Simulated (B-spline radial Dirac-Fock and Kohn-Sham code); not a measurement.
**Magnetic form factor of the 5f shell of Am³⁺**

System: americium as Am³⁺, configuration [Rn] 5f5 7p1 (not the ground configuration).

The run's input, task.json:

```json
{"items": [{
  "Z": 95,
  "q": 3,
  "cfg": [[1, 0, 2], [2, 0, 2], [2, 1, 6], [3, 0, 2], [3, 1, 6], [3, 2, 10], [4, 0, 2], [4, 1, 6], [4, 2, 10], [4, 3, 14], [5, 0, 2], [5, 1, 6], [5, 2, 10], [5, 3, 5], [6, 0, 2], [6, 1, 6], [7, 1, 1]],
  "A": 243,
  "rrms": 5.9048,
  "do": ["scatter"],
  "s": [0.0, 0.05, 0.1, 0.15, 0.2, 0.25, 0.3, 0.35, 0.4, 0.45, 0.5, 0.6, 0.7, 0.8, 0.9, 1.0, 1.1, 1.2, 1.4, 1.6, 1.8, 2.0, 2.5, 3.0, 3.5, 4.0, 5.0, 6.0],
  "pz": [0, 0.1, 0.2, 0.3, 0.4, 0.5, 0.6, 0.8, 1.0, 1.2, 1.4, 1.6, 1.8, 2.0, 2.5, 3.0, 4.0, 5.0, 7.0, 10.0, 15.0, 20.0, 30.0, 40.0, 60.0, 100.0],
  "hv_scatter": [2000, 5000, 8047.8, 10000, 17479.3, 20000, 100000, 1000000]
}]}
```

Command: `python xray_run.py task.json out`

Calculated with a radial B-spline solver, using Dirac-Fock orbitals of the configuration average with a finite nucleus. ⟨j_K⟩ is the integral of the 5f radial density with the spherical Bessel function j_K(4πsr), s = sin θ/λ.

```tsv
s (Å⁻¹)	⟨j0⟩	⟨j2⟩	⟨j4⟩	⟨j6⟩
0	1.0000	0.0000	0.0000	0.0000
0.05	0.9702	0.0118	0.0001	0.0000
0.1	0.8865	0.0441	0.0009	0.0000
0.15	0.7639	0.0885	0.0042	0.0001
0.2	0.6218	0.1350	0.0112	0.0007
0.25	0.4781	0.1749	0.0224	0.0021
0.3	0.3465	0.2028	0.0369	0.0047
0.35	0.2347	0.2171	0.0532	0.0089
0.4	0.1458	0.2184	0.0694	0.0146
0.45	0.0792	0.2091	0.0840	0.0214
0.5	0.0325	0.1922	0.0959	0.0290
0.6	-0.0154	0.1466	0.1094	0.0444
0.7	-0.0247	0.0991	0.1097	0.0572
0.8	-0.0161	0.0590	0.1002	0.0655
0.9	-0.0022	0.0296	0.0850	0.0688
1	0.0106	0.0107	0.0677	0.0678
1.1	0.0196	0.0002	0.0509	0.0633
1.2	0.0246	-0.0042	0.0360	0.0567
1.4	0.0250	-0.0026	0.0143	0.0406
1.6	0.0187	0.0035	0.0029	0.0254
```

Radial moments of the shell: ⟨r²⟩ = 1.645, ⟨r⁴⟩ = 5.012, ⟨r⁶⟩ = 26.22 in powers of bohr.
